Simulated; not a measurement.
Pu, configuration [Rn] 5f(up 5, down 1) 7s2 (spins set by hand, not the high-spin state). Method: scalar-relativistic Kohn-Sham, PBE, spin-polarised, spherical densities, finite nucleus; Fermi nuclear charge, rms radius 5.8948 fm; computed with a radial shooting solver on a logarithmic mesh with Libxc functionals.

Local quantities along the radius. ELF = 1/(1 + alpha^2) is the electron localisation function; alpha = (tau - tau_W)/tau_unif compares the Pauli kinetic energy density with that of the uniform gas (summed over spins); s = |grad rho|/(2 (3 pi^2)^(1/3) rho^(4/3)) is the reduced gradient; r v_xc is r times the local exchange-correlation potential of spin up (hartree bohr). tau is taken from the large components.

r (bohr),ELF,alpha,s,r v_xc
0.000626,1.000,0.01725,1.195,-0.1444
0.000862,1.000,0.01941,1.008,-0.1618
0.001197,0.999,0.02271,0.8647,-0.1865
0.001648,0.999,0.02771,0.7651,-0.2190
0.002269,0.999,0.03585,0.6995,-0.2602
0.00315,0.997,0.05057,0.6637,-0.3106
0.004339,0.994,0.07824,0.6579,-0.3653
0.005975,0.982,0.1372,0.6797,-0.4205
0.008294,0.926,0.2831,0.7240,-0.4697
0.01142,0.712,0.6354,0.7493,-0.5038
0.01573,0.394,1.240,0.6404,-0.5270
0.02184,0.374,1.293,0.3739,-0.5898
0.03007,0.633,0.7619,0.2841,-0.7451
0.04141,0.742,0.5894,0.3857,-0.8712
0.05749,0.508,0.9845,0.4733,-0.8977
0.07917,0.372,1.300,0.2671,-0.9452
0.109,0.666,0.7088,0.2437,-1.187
0.1513,0.568,0.8719,0.4450,-1.219
0.2084,0.331,1.422,0.2310,-1.183
0.287,0.695,0.6622,0.2385,-1.496
0.3984,0.535,0.9331,0.5275,-1.390
0.5487,0.353,1.353,0.3456,-1.236
0.7556,0.641,0.7482,0.3926,-1.405
1.041,0.428,1.156,0.5407,-1.299
1.445,0.498,1.004,0.5356,-1.251
1.989,0.486,1.028,0.8331,-1.106
2.74,0.185,2.101,1.149,-0.8468
3.803,0.263,1.674,1.077,-0.7487
5.237,0.687,0.6750,1.729,-0.6407
7.212,0.622,0.7794,3.796,-0.4614
10.01,0.045,4.590,11.45,-0.2639
13.79,0.000,154.0,47.20,-0.08236

On this mesh the ELF has minima near r = 0.018, 0.067, 0.21, 0.47, 1.2, 3.2 bohr, which separate the shells, and maxima near 0.041 (0.74), 0.13 (0.70), 0.34 (0.70), 0.76 (0.64), 1.7 (0.55), 6.1 (0.73).

Timing: the run behind this took 0.47 s of wall time on one thread (processor not recorded).
